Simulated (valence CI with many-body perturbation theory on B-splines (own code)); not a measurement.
E1 transitions of Fm⁶⁷⁺

Method: valence CI with perturbative core correlation (CI+MBPT): five valence electrons over a frozen Dirac-Fock core [Ar] 3d10, a basis of 9 s, 9 p, 8 d, 6 f, 3 g, 1 h functions for each j, with the one-electron correlation potential Σ1, the two-electron term Σ2, the three-electron term Σ3, Breit, model QED; selected CI, second order for the rest (own B-spline code, finite nucleus).

The last digits are not significant, and no measured levels were compared; by estimate large intervals hold to a few tenths of a per cent, small ones and those within an open d or f shell to about a per cent. Among the levels kept, up to 540 cm⁻¹ of a level comes from second order outside the variational space, and about a tenth of that is noise between levels of different J, which matters for small intervals.

Lines 201 to 221 of 221 in falling wavelength, among levels below 1130.7 eV, chosen from the strongest by gf and those to the six lowest levels. Wavelengths and rates use the calculated energies. Electric multipoles are in the length gauge, E1 and E2 with the static RPA response of the core. Weak lines are less certain than strong ones. Lines between different terms over intervals too small for the method are left out, as are lines whose strength nearly cancels. The highest levels of a list are the least certain.

Levels are named by their leading jj configuration (3d3/2^4 stands for four electrons in 3d with j = 3/2), which in mixed levels can hold well under half, so a name can repeat and another be missing. Letters in brackets count levels of one name in rising energy.

```csv
λ vac (nm),Upper,Lower,A (s⁻¹),log gf,Branch %
1.618,(4s^2 4p1/2 4d3/2 4d5/2) J=3/2 [b],(4s^2 4p1/2^2 4d5/2) J=5/2,1.28e+13,0.30,93.2
1.617,(4s^2 4p1/2 4p3/2 4d3/2) J=1/2 [b],(4s^2 4p1/2^2 4p3/2) J=3/2,1.65e+13,0.11,99.7
1.610,(4s^2 4p1/2 4p3/2 4f5/2) J=5/2 [c],(4s^2 4p1/2^2 4d5/2) J=5/2,7.80e+12,0.26,84.1
1.609,(4s^2 4p1/2 4d3/2^2) J=3/2,(4s^2 4p1/2^2 4d3/2) J=3/2,1.21e+13,0.27,93.9
1.601,(4s 4p1/2^2 4p3/2 4d5/2) J=3/2 [a],(4s^2 4p1/2^2 4d3/2) J=3/2,1.39e+13,0.33,94.7
1.572,(4s 4p1/2^2 4p3/2 4d5/2) J=1/2,(4s^2 4p1/2^2 4d3/2) J=3/2,4.20e+10,-2.51,2.9
1.565,(4s 4p1/2^2 4p3/2 4d5/2) J=3/2 [b],(4s^2 4p1/2^2 4d3/2) J=3/2,9.56e+09,-2.85,0.2
1.558,(4s 4p1/2^2 4p3/2 4d5/2) J=5/2 [b],(4s^2 4p1/2^2 4d3/2) J=3/2,4.45e+09,-3.01,0.1
1.479,(4s^2 4p1/2 4p3/2 4d5/2) J=3/2 [a],(4s^2 4p1/2^2 4p3/2) J=3/2,1.29e+10,-2.77,1.6
1.478,(4s^2 4p1/2 4d3/2 4d5/2) J=5/2,(4s^2 4p1/2^2 4d3/2) J=3/2,1.62e+09,-3.50,0.1
1.474,(4s^2 4p1/2 4p3/2 4d5/2) J=5/2 [a],(4s^2 4p1/2^2 4p3/2) J=3/2,3.52e+10,-2.16,4.5
1.470,(4s^2 4p1/2 4d3/2 4d5/2) J=3/2 [a],(4s^2 4p1/2^2 4d3/2) J=3/2,3.09e+10,-2.40,2.1
1.466,(4s^2 4p1/2 4d3/2 4d5/2) J=1/2,(4s^2 4p1/2^2 4d3/2) J=3/2,4.41e+07,-5.55,0.0
1.450,(4s^2 4p1/2 4p3/2 4d5/2) J=5/2 [b],(4s^2 4p1/2^2 4p3/2) J=3/2,1.39e+10,-2.58,0.5
1.438,(4s^2 4p1/2 4p3/2 4d5/2) J=3/2 [b],(4s^2 4p1/2^2 4p3/2) J=3/2,5.86e+10,-2.14,4.3
1.438,(4s^2 4p1/2 4p3/2 4f5/2) J=5/2 [a],(4s^2 4p1/2^2 4d3/2) J=3/2,6.95e+08,-3.89,0.0
1.435,(4s^2 4p1/2 4p3/2 4d5/2) J=1/2,(4s^2 4p1/2^2 4p3/2) J=3/2,6.01e+10,-2.43,3.6
1.433,(4s^2 4p1/2 4p3/2 4f5/2) J=3/2,(4s^2 4p1/2^2 4d3/2) J=3/2,2.96e+09,-3.44,0.2
1.433,(4s^2 4p1/2 4p3/2 4f5/2) J=5/2 [b],(4s^2 4p1/2^2 4d3/2) J=3/2,5.44e+09,-3.00,0.1
1.417,(4s^2 4p1/2 4d3/2 4d5/2) J=3/2 [b],(4s^2 4p1/2^2 4d3/2) J=3/2,5.88e+09,-3.15,0.0
1.412,(4s^2 4p1/2 4p3/2 4f5/2) J=5/2 [c],(4s^2 4p1/2^2 4d3/2) J=3/2,2.27e+09,-3.39,0.0
```

(1) How does gf follow from A for the line at 1.618 nm?

Results:

(1) gf = 1.4992 × (2J+1)_upper × A / σ², with σ = 6181495 cm⁻¹ and 2J+1 = 4: gf = 2.01.

Timing: the run behind this needed 3.4 min of wall time on one thread of Arm Neoverse V2. The host was shared with other jobs.
